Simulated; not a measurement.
## Ligand exchange: C5H12 + C2H8MgN2 → C4H11N + C3H9MgN

Species: C5H12 (neopentane) `CC(C)(C)C`, singlet; C2H8MgN2 `C[N](C)[Mg][NH2]`, singlet; C4H11N (tert-butylamine) `CC(C)(C)N`, singlet; C3H9MgN `[CH3][Mg][N](C)C`, singlet. The partners trade CH3 for NH2: C–CH3 and Mg–NH2 bonds give way to C–NH2 and Mg–CH3.

Shapes, held fixed at every level: PBE0-D4/def2-TZVP. Flexible molecules stand in one conformer, not always the lowest. Programs: an electronic-structure code. Electronic energies: no zero-point or thermal term.

Problem. Estimate ΔE of this reaction.

Solution. The highest level, CCSD(T)/def2-TZVPP, gives ΔE = +92.1 kJ/mol; the levels span +86.2 to +94.8. The column of differences is taken from that level and isn't an error. No measured value is set beside it here. Correlated rows may include outer-core shells of Mg, which these sets cover unevenly.

```
                level                   kind  ΔE (kJ/mol)  less CCSD(T)/def2-TZVPP
        HF/def2-TZVPP           Hartree–Fock        +94.2                     +2.1
 r2SCAN-D4/def2-TZVPP               meta-GGA        +90.8                     -1.3
  BHLYP-D4/def2-TZVPP          global hybrid        +93.1                     +1.0
   PBE0-D4/def2-TZVPP          global hybrid        +86.2                     -5.9
r2SCAN0-D4/def2-TZVPP          global hybrid        +91.8                     -0.3
    B2PLYP/def2-TZVPP          double hybrid        +92.3                     +0.2
        CCSD/def2-SVP  coupled cluster or CI        +94.8                     +2.7
   CCSD(T)/def2-TZVPP  coupled cluster or CI        +92.1                      0.0
```

Cost: 30 timed runs behind this (inputs of 13 to 17 atoms) needed 1.7 s to 10 min of wall time each (median 8.8 s), on 2 to 4 threads of AMD EPYC 7R13 or Intel Xeon 6975P-C (where recorded), plus one NVIDIA H100 GPU for 7 of the runs. Some hosts and some GPUs were shared with other jobs. The program was a development build.
